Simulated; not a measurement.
Ionisation ladder of dysprosium, from Dy43+ to Dy50+. Each ion is in the ground configuration listed by NIST, and IE = E(next ion) - E(this ion). All-electron calculation, scalar-relativistic Kohn-Sham, PBE, spin-unpolarised, spherical densities, finite nucleus; Fermi nuclear charge, rms radius 5.2218 fm. Program: a radial shooting solver on a logarithmic mesh with Libxc functionals.

[
 {"species": "Dy43+", "configuration": "[Ar] 3d5", "E (hartree)": "-10697.3241", "IE, Delta-SCF (eV)": "3466.4", "-e(HOMO) (eV)": "3409.3", "HOMO": "3d", "<r> HOMO (bohr)": "0.196", "IE, NIST (eV)": "3445", "kind": "theory", "error (eV)": "+21.4"},
 {"species": "Dy44+", "configuration": "[Ar] 3d4", "E (hartree)": "-10569.9377", "IE, Delta-SCF (eV)": "3584.1", "-e(HOMO) (eV)": "3526.4", "HOMO": "3d", "<r> HOMO (bohr)": "0.195", "IE, NIST (eV)": "3607", "kind": "theory", "error (eV)": "-22.9"},
 {"species": "Dy45+", "configuration": "[Ar] 3d3", "E (hartree)": "-10438.2254", "IE, Delta-SCF (eV)": "3703.2", "-e(HOMO) (eV)": "3644.8", "HOMO": "3d", "<r> HOMO (bohr)": "0.193", "IE, NIST (eV)": "3725", "kind": "theory", "error (eV)": "-21.8"},
 {"species": "Dy46+", "configuration": "[Ar] 3d2", "E (hartree)": "-10302.1365", "IE, Delta-SCF (eV)": "3823.6", "-e(HOMO) (eV)": "3764.6", "HOMO": "3d", "<r> HOMO (bohr)": "0.191", "IE, NIST (eV)": "3852", "kind": "theory", "error (eV)": "-28.4"},
 {"species": "Dy47+", "configuration": "[Ar] 3d1", "E (hartree)": "-10161.6220", "IE, Delta-SCF (eV)": "3945.3", "-e(HOMO) (eV)": "3885.7", "HOMO": "3d", "<r> HOMO (bohr)": "0.190", "IE, NIST (eV)": "3970", "kind": "theory", "error (eV)": "-24.7"},
 {"species": "Dy48+", "configuration": "[Ar]", "E (hartree)": "-10016.6344", "IE, Delta-SCF (eV)": "4370.9", "-e(HOMO) (eV)": "4318.7", "HOMO": "3p", "<r> HOMO (bohr)": "0.213", "IE, NIST (eV)": "4303", "kind": "theory", "error (eV)": "+67.9"},
 {"species": "Dy49+", "configuration": "[Ne] 3s2 3p5", "E (hartree)": "-9856.0072", "IE, Delta-SCF (eV)": "4480.0", "-e(HOMO) (eV)": "4427.4", "HOMO": "3p", "<r> HOMO (bohr)": "0.212", "IE, NIST (eV)": "4407", "kind": "theory", "error (eV)": "+73.0"},
 {"species": "Dy50+", "configuration": "[Ne] 3s2 3p4", "E (hartree)": "-9691.3714", "IE, Delta-SCF (eV)": "4589.5", "-e(HOMO) (eV)": "4536.6", "HOMO": "3p", "<r> HOMO (bohr)": "0.211", "IE, NIST (eV)": "4523", "kind": "theory", "error (eV)": "+66.5"}
]

Reference values: NIST Atomic Spectra Database (exp. = measured, semi-emp. = semi-empirical, theory = theoretical value adopted there). The ionisation energy per charge of the ion left behind rises most, in proportion, at Dy48+ ([Ar]), from 82.194 to 89.202 eV. Spin polarisation and multiplet splitting are left out, so open shells lie too high by an amount that depends on their filling. Spin-orbit splitting is averaged out at the scalar-relativistic level.

Beside tabulated values, note that spin-unpolarised runs miss the spin-polarisation part of the exchange energy of open shells.

Time and hardware: 9 timed runs behind this needed 0.12 to 7 s of wall time each (median 0.14 s), on one thread (processor not recorded).
